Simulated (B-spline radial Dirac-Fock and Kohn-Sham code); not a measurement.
# Core-level shifts of uranium with charge state

These are calculated numbers from a radial finite-basis atomic code; the model is Dirac-Fock (average of configuration) total-energy differences with a finite nucleus, the Breit interaction including its frequency dependence, and self-energy and vacuum-polarisation corrections. Each ion is free and in its tabulated ground configuration. No correlation.

Reference: U⁴³⁺, [Kr] 4d10 4f3, with L2 (2p1/2) 22824.4 eV, L3 (2p3/2) 19042.4 eV, M2 (3p1/2) 7035.7 eV, M3 (3p3/2) 6144.3 eV, N1 (4s) 3115.2 eV. Shifts from it, in eV (a dash: the subshell is empty, belongs to an open shell averaged over j, or its hole state is left out as unreliable):

```tsv
ion	configuration	L2 (2p1/2)	L3 (2p3/2)	M2 (3p1/2)	M3 (3p3/2)	N1 (4s)
U⁴⁴⁺	[Kr] 4d10 4f2	+89.5	+89.9	+89.3	+88.2	+73.5
U⁴⁵⁺	[Kr] 4d10 4f1	?	?	?	?	?
U⁴⁶⁺	[Kr] 4d10	+272.8	+274.2	+271.8	+268.3	+223.0
U⁴⁷⁺	[Kr] 4d9	+371.1	+371.7	+360.9	+355.7	+294.3
U⁴⁸⁺	[Kr] 4d8	+470.6	+470.4	+450.9	+444.0	+366.1
U⁴⁹⁺	[Kr] 4d7	+571.2	+570.2	+541.8	+533.1	+438.6
U⁵⁰⁺	[Kr] 4d6	+673.0	+671.2	+633.7	+623.1	+511.5
```

Q: Give the missing shifts for U⁴⁵⁺.

A: L2 (2p1/2) +180.4, L3 (2p3/2) +181.3, M2 (3p1/2) +179.8, M3 (3p3/2) +177.6, N1 (4s) +147.9 (eV).
